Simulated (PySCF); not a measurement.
PySCF was given this input:
```python
from pyscf import gto, scf, mcscf
import numpy

mol = gto.Mole()
mol.atom = '''
    B     0.03010000   -0.66290000   -1.17580000
    H    -0.58690000   -1.68220000   -1.16990000
    O     1.41690000   -0.87700000   -1.04980000
    H     1.92530000   -0.10420000   -1.29810000
    O    -0.40370000    0.35330000   -2.10030000
    H     0.12760000    0.34940000   -2.89320000
    C     0.26080000    1.30410000    0.61740000
    N    -0.51600000    0.10820000    0.32500000
    C    -0.54860000   -0.81060000    1.45180000
    H    -0.12730000    1.83500000    1.49180000
    H     1.29160000    1.00880000    0.80810000
    H     0.22870000    1.95960000   -0.25090000
    H    -1.45790000    0.37850000    0.05700000
    H    -0.90670000   -0.31980000    2.36120000
    H     0.45970000   -1.18850000    1.61260000
    H    -1.19350000   -1.65200000    1.21300000
'''
mol.basis = 'sto-3g'
mol.verbose = 4
mol.build()

mf = scf.RHF(mol)
mf.kernel()
mc = mcscf.CASSCF(mf, 9, 8)
mc.fix_spin_(ss=0.0)
mc.kernel()
occ = numpy.linalg.eigvalsh(mc.fcisolver.make_rdm1(mc.ci, mc.ncas, mc.nelecas))[::-1]
ss = mc.fcisolver.spin_square(mc.ci, mc.ncas, mc.nelecas)[0]
print('natural occupations', occ.round(4), ' <S^2>', round(ss, 4))
```

What does this run give for the nuclear repulsion energy, SCF-reference Mulliken (on the basis functions themselves) charges in atom order, SCF-reference HOMO-LUMO gap, total energy, SCF-reference dipole moment, number of basis functions?


```
Item                                                                                                                                                                                                                                   Result
--------------------------------------------------------------------------------  -----------------------------------------------------------------------------------------------------------------------------------------------------------
nuclear repulsion energy                                                                                                                                                                                                          264.1824 Eh
SCF-reference Mulliken (on the basis functions themselves) charges in atom order  B1 0.43, H2 -0.15, O3 -0.43, H4 0.15, O5 -0.45, H6 0.16, C7 -0.09, N8 -0.30, C9 -0.08, H10 0.07, H11 0.09, H12 0.10, H13 0.23, H14 0.07, H15 0.10, H16 0.10
SCF-reference HOMO-LUMO gap                                                                                                                                                                                                          22.26 eV
total energy                                                                                                                                                                                                                     -306.5682 Eh
SCF-reference dipole moment                                                                                                                                                                                                            4.36 D
number of basis functions                                                                                                                                                                                                                  40
```

Roughly what does it cost on one core?

very roughly 18 core-seconds.
